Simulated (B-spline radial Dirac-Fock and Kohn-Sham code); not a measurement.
**X-ray scattering factor of At⁶²⁺**

System: At⁶²⁺ in the configuration 1s2 2s2 2p6 3s2 3p6 3d5.

Calculated with a radial finite-basis atomic code, using configuration-average Dirac-Fock orbitals. f₀ is the Fourier transform of the spherical electron density, S the Waller-Hartree incoherent function, and s = sin θ/λ. The electron scattering factor follows from the Mott-Bethe formula f_e = 0.023934 Å⁻¹·(Z − f₀)/s².

```tsv
s (Å⁻¹)	f₀	S	f_e (Å)
0	23.000	0.000	–
0.05	22.993	0.007	593.631
0.1	22.972	0.027	148.459
0.15	22.936	0.060	66.019
0.2	22.887	0.106	37.166
0.25	22.823	0.165	23.810
0.3	22.746	0.236	16.555
0.35	22.655	0.320	12.181
0.4	22.551	0.417	9.342
0.45	22.434	0.525	7.395
0.5	22.304	0.644	6.002
0.6	22.007	0.916	4.188
0.7	21.663	1.228	3.094
0.8	21.277	1.577	2.383
0.9	20.850	1.958	1.896
1	20.389	2.366	1.546
1.1	19.896	2.799	1.288
1.2	19.376	3.250	1.091
1.4	18.274	4.191	0.815
1.6	17.118	5.158	0.635
1.8	15.944	6.125	0.510
2	14.780	7.069	0.420
2.5	12.080	9.242	0.279
3	9.865	11.080	0.200
3.5	8.204	12.591	0.150
4	7.032	13.831	0.117
5	5.646	15.736	0.076
6	4.820	17.158	0.053
```

f₀ starts at the number of electrons, 23, and has fallen to half at s ≈ 2.63 Å⁻¹. The sum of ⟨r²⟩ over the electrons is 0.3863 bohr². For an ion f_e diverges as s goes to zero, because of the net charge.
